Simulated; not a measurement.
Values are calculated unless marked as measured or tabulated.
Mc0.5+, configuration [Rn] 5f14 6d10 7s2 7p(up 1.25, down 1.25) (fractional occupations, a model configuration).

Level of theory: scalar-relativistic Kohn-Sham, LDA (Slater exchange, Perdew-Wang correlation), spin-polarised, spherical densities, point nucleus (a radial shooting solver on a logarithmic mesh with Libxc functionals).

Energy parts (Ry):
| part | energy |
|---|---|
| total | -101264.8986 |
| kinetic | 141314.1909 |
| electron-nucleus | -276684.9147 |
| Hartree | 35500.7558 |
| exchange-correlation | -1394.9305 |

Orbitals (lengths in bohr, moments of r in powers of bohr; <r^-3> diverges for s and p1/2):
orbital	occ.	eigenvalue (Ry)	<r^2>	<r^-3>
1s	2	-15364.27	0.0001248	-
2s	2	-3174.629	0.001813	-
2p	6	-2308.199	0.001990	132800
3s	2	-856.1700	0.01193	-
3p	6	-626.6406	0.01492	35400
3d	10	-500.6923	0.01283	2961
4s	2	-248.4191	0.05335	-
4p	6	-174.5291	0.06987	10400
4d	10	-126.7080	0.07549	823.1
4f	14	-83.29462	0.06772	193.3
5s	2	-66.84122	0.2034	-
5p	6	-42.07976	0.2811	3049
5d	10	-24.46188	0.3581	214.9
5f	14	-8.48351	0.4980	38.20
6s	2	-13.48535	0.8141	-
6p	6	-6.58771	1.295	658.3
6d	10	-1.86907	2.466	29.95
7s	2	-1.66617	4.597	-
7p	2.5	-0.55501	11.06	58.80

The highest occupied level is 7p at -7.551 eV. Summed over all electrons, <r^2> = 86.03 bohr^2, which gives a Langevin (diamagnetic) susceptibility term of -68.1 x 10^-6 cm^3/mol. The density falls to 0.001 e/bohr^3 at r = 4.68 bohr.

Cost: the run behind this took 0.54 s on one thread (processor not recorded).
